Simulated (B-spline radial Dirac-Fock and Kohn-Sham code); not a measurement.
**Compton profile of Lr³⁵⁺**

System: Lr³⁵⁺, 1s2 2s2 2p6 3s2 3p6 3d10 4s2 4p6 4d10 4f14 5s2 5p6.

The computed values come from a B-spline atomic structure program: the impulse approximation on Dirac-Fock densities. pz is in atomic units of momentum; subshell profiles are per electron, for a selection of subshells; open shells are spread over both j values by their weights.

```tsv
pz	J total	J 3s1/2	J 4p1/2	J 4p3/2	J 5p3/2
2	2.962	0.0468	0.0581	0.0651	0.104
2.5	2.814	0.0455	0.0574	0.0639	0.0902
3	2.652	0.0441	0.0563	0.0620	0.0735
4	2.340	0.0406	0.0524	0.0557	0.0403
5	2.095	0.0366	0.0463	0.0465	0.0203
7	1.733	0.0278	0.0302	0.0258	0.0137
10	1.192	0.0159	0.0111	0.00806	0.00718
15	0.6265	0.00561	0.00439	0.00528	0.00165
20	0.3683	0.00375	0.00374	0.00313	0.00124
30	0.1520	0.00304	0.000751	0.000460	0.000167
40	0.07546	0.00126	0.000251	0.000371	0.000117
60	0.02566	0.000150	0.000195	0.000167	5.53e-05
100	0.006505	9.83e-05	4.22e-05	1.62e-05	5.36e-06
```

Problem. What is the peak value J(0), and which subshell contributes most to it?

Solution. J(0) = 3.233. The 5p3/2 subshell gives the largest part, 15 %.

Mean momentum ⟨p⟩ by subshell (a.u.): 1s1/2 142, 2s1/2 50.0, 2p1/2 64.2, 2p3/2 47.3, 3s1/2 24.2, 3p1/2 28.7, 3p3/2 23.7, 3d3/2 28.4, 3d5/2 27.0, 4s1/2 13.1, 4p1/2 14.8, 4p3/2 12.8, 4d3/2 14.5, 4d5/2 14.0, 4f5/2 15.6, 4f7/2 15.3, 5s1/2 7.64, 5p1/2 8.32, 5p3/2 7.52.
